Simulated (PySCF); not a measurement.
Values are calculated unless marked as measured or tabulated.
# C2H11GeOSi2

C2H11GeOSi2 is a small molecule (built as: Ge site whose three back bonds go to OSiH3, CH2SiH3, H; end group CH2), neutral, doublet. The structure, one conformer, was relaxed in the gas phase by PBE0-D3(BJ)/def2-SVP. No frequency run checks that it is a minimum.

SMILES: [CH2][GeH]([CH2][SiH3])[O][SiH3]

```xyz
17

Ge    0.333    1.154   -0.701
O     1.714    0.031   -0.610
Si    2.150   -1.319    0.238
C    -1.249    0.114   -1.190
Si   -2.065   -0.747    0.270
C     0.141    1.984    1.019
H     0.706    2.162   -1.804
H     1.386   -2.520   -0.224
H     3.606   -1.563    0.022
H     1.899   -1.145    1.705
H    -0.926   -0.628   -1.940
H    -1.977    0.780   -1.683
H    -1.042   -1.482    1.077
H    -3.099   -1.728   -0.185
H    -2.724    0.259    1.158
H    -0.611    2.755    1.218
H     0.792    1.720    1.858
```
Atoms count from 1 in this order.

EPR values by unrestricted B3LYP, IGLO-III on C O Si, def2-TZVP-core on Ge, pcH-1 on H (-core: s and p functions uncontracted, three tight s functions added).

(1) Predict g and the largest hyperfine couplings. Where does the spin sit?

(2) How do the isotropic couplings move with BHandHLYP?

Answers

(1) g = 2.0007, 2.0027, 2.0031. The spin sits on C6 (108 %, bonded to 1 Ge + 2 H) by Mulliken populations.
| atom | isotope | isotropic (MHz) | dipolar, principal values (MHz) |
| --- | --- | --- | --- |
| C6 | 13C | 84.2 | -76.6, -75.6, 152.2 |
| H17 | 1H | -59.9 | -37.1, -0.7, 37.8 |
| H16 | 1H | -58.9 | -37.0, -1.0, 38.0 |
| H7 | 1H | 53.0 | -2.7, -2.3, 5.0 |
| C4 | 13C | 23.5 | -2.8, -2.6, 5.4 |
| Ge1 | 73Ge | 22.8 | -0.9, -0.6, 1.6 |

(2) C6 84.2 to 107.6 MHz, H17 -59.9 to -69.5 MHz, H16 -58.9 to -68.2 MHz, H7 53.0 to 47.6 MHz.

Hyperfine couplings lack scalar relativity, which matters from Cu on.

Of two timed runs behind this (inputs of 17 atoms), the shorter took 4.9 min of wall time and the longer 5.1 min, on one thread of Arm Neoverse V1. The hosts were shared with other jobs.
